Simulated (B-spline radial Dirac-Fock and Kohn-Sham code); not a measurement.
# Magnetic form factor of the 5f shell of Cm

System: the free curium atom in the configuration [Rn] 5f5 6d3 7s2 (an excited configuration).

Input file task.json (cfg lists n, l and occupation; rrms is the nuclear radius in fm):

```json
{"items": [{
  "Z": 96,
  "q": 0,
  "cfg": [[1, 0, 2], [2, 0, 2], [2, 1, 6], [3, 0, 2], [3, 1, 6], [3, 2, 10], [4, 0, 2], [4, 1, 6], [4, 2, 10], [4, 3, 14], [5, 0, 2], [5, 1, 6], [5, 2, 10], [5, 3, 5], [6, 0, 2], [6, 1, 6], [6, 2, 3], [7, 0, 2]],
  "A": 247,
  "rrms": 5.8153,
  "do": ["scatter"],
  "s": [0.0, 0.05, 0.1, 0.15, 0.2, 0.25, 0.3, 0.35, 0.4, 0.45, 0.5, 0.6, 0.7, 0.8, 0.9, 1.0, 1.1, 1.2, 1.4, 1.6, 1.8, 2.0, 2.5, 3.0, 3.5, 4.0, 5.0, 6.0],
  "pz": [0, 0.1, 0.2, 0.3, 0.4, 0.5, 0.6, 0.8, 1.0, 1.2, 1.4, 1.6, 1.8, 2.0, 2.5, 3.0, 4.0, 5.0, 7.0, 10.0, 15.0, 20.0, 30.0, 40.0, 60.0, 100.0],
  "hv_scatter": [2000, 5000, 17479.3, 30000, 100000, 200000, 500000, 1000000]
}]}
```

Run with: `python xray_run.py task.json out`

The computed values come from a radial finite-basis atomic code: Dirac-Fock orbitals of the configuration average with a finite nucleus. ⟨j_K⟩ is the integral of the 5f radial density with the spherical Bessel function j_K(4πsr), s = sin θ/λ.

| s (Å⁻¹) | ⟨j0⟩ | ⟨j2⟩ | ⟨j4⟩ | ⟨j6⟩ |
| --- | --- | --- | --- | --- |
| 0 | 1.0000 | 0.0000 | 0.0000 | 0.0000 |
| 0.05 | 0.9726 | 0.0109 | 0.0001 | 0.0000 |
| 0.1 | 0.8955 | 0.0407 | 0.0008 | 0.0000 |
| 0.15 | 0.7815 | 0.0823 | 0.0036 | 0.0001 |
| 0.2 | 0.6476 | 0.1268 | 0.0097 | 0.0006 |
| 0.25 | 0.5098 | 0.1665 | 0.0196 | 0.0017 |
| 0.3 | 0.3804 | 0.1964 | 0.0327 | 0.0039 |
| 0.35 | 0.2675 | 0.2140 | 0.0478 | 0.0075 |
| 0.4 | 0.1747 | 0.2196 | 0.0634 | 0.0123 |
| 0.45 | 0.1027 | 0.2146 | 0.0781 | 0.0184 |
| 0.5 | 0.0500 | 0.2013 | 0.0908 | 0.0253 |
| 0.6 | -0.0085 | 0.1601 | 0.1074 | 0.0401 |
| 0.7 | -0.0249 | 0.1130 | 0.1116 | 0.0535 |
| 0.8 | -0.0195 | 0.0709 | 0.1053 | 0.0633 |
| 0.9 | -0.0060 | 0.0383 | 0.0921 | 0.0686 |
| 1 | 0.0078 | 0.0161 | 0.0756 | 0.0695 |
| 1.1 | 0.0184 | 0.0030 | 0.0585 | 0.0666 |
| 1.2 | 0.0248 | -0.0033 | 0.0427 | 0.0610 |
| 1.4 | 0.0272 | -0.0036 | 0.0185 | 0.0456 |
| 1.6 | 0.0214 | 0.0025 | 0.0048 | 0.0299 |

Radial moments of the shell: ⟨r²⟩ = 1.510, ⟨r⁴⟩ = 4.350, ⟨r⁶⟩ = 23.27 in powers of bohr.
